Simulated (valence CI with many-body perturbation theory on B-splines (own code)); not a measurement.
Values are calculated unless marked as measured or tabulated.
Fl81+: what the settings do

Method: relativistic CI+MBPT: five valence electrons over a frozen Dirac-Fock core [Ar] 3d10, radial functions for each j: 6 s, 6 p, 5 d, 3 f, 1 g, with the one-electron correlation potential Σ1 (screened to all orders), the two-electron term Σ2, the three-electron term Σ3, Breit, model QED; selected single and double excitations, second order for the rest, scaled by the run's own slope (own B-spline code, finite nucleus).

The last digits are not significant, and no measured levels were compared; by estimate large intervals hold to a few tenths of a per cent, small ones and those within an open d or f shell to about a per cent. Among the levels kept, up to 500 cm⁻¹ of a level comes from second order outside the variational space, and about a tenth of that is noise between levels of different J, which matters for small intervals. The start configuration was taken from a lighter ion of the sequence.

The reference run has the lowest level (4s^2 4p1/2^2 4p3/2) J=3/2 and an ionisation energy of 6914.51 eV. Its largest variational space holds 10000 state functions.

Levels are named by their leading jj configuration (3d3/2^4 stands for four electrons in 3d with j = 3/2), which in mixed levels can hold well under half, so a name can repeat and another be missing. Letters in brackets count levels of one name in rising energy.

Changed runs:
A. box radius (bohr) 1.3977 → 2.94
B. selection threshold (hartree) 2e-08 → 2e-07
C. lowest core n in screening and Σ2 1 → 2
D. start configuration 4s2 4p3 → 4s5 (bad on purpose)

Excitation energies of the reference run in cm⁻¹, and shifts in cm⁻¹:

| Level | Reference | A | B | C |
| --- | --- | --- | --- | --- |
| (4s^2 4p1/2^2 4d3/2) J=3/2 | 2476980 | -1.3 | 0 | 0 |
| (4s^2 4p1/2^2 4d5/2) J=5/2 | 4089120 | -1.6 | 0 | +0.6 |
| (4s^2 4p1/2^2 4f5/2) J=5/2 | 6713680 | -1.9 | 0 | +1.3 |
| (4s^2 4p1/2^2 4f7/2) J=7/2 | 7236070 | -2.5 | 0 | +1.3 |
| (4s^2 4p1/2 4p3/2^2) J=3/2 | 8436900 | +5.6 | 0 | +0.3 |
| (4s^2 4p1/2 4p3/2^2) J=5/2 | 8508220 | +5.2 | 0 | -0.2 |
| (4s^2 4p1/2 4p3/2^2) J=1/2 | 8611850 | +5.2 | -0.1 | -2.1 |
| (4s 4p1/2^2 4p3/2^2) J=5/2 | 10197600 | +5.1 | 0 | +18 |
| (4s 4p1/2^2 4p3/2^2) J=1/2 | 10423600 | +5.0 | 0 | +18 |
| (4s 4p1/2^2 4p3/2^2) J=3/2 | 10434700 | +4.8 | 0 | +22 |
| (4s^2 4p1/2 4p3/2 4d3/2) J=5/2 [a] | 10890700 | +4.0 | 0 | +1.6 |
| (4s^2 4p1/2 4p3/2 4d3/2) J=3/2 [a] | 10907500 | +4.0 | 0 | +1.9 |
| Ionisation energy (eV) | 6914.51 | -0.00092 | +4e-05 | +0.00018 |

Run D: It gave no result: a shell was given more electrons than it holds. The program said: "a valence shell holds more than 4l+2 electrons".

Timing: 4 of the runs behind this took 51 to 58 s of wall time each, on one thread of Arm Neoverse N1. The hosts were shared with other jobs.
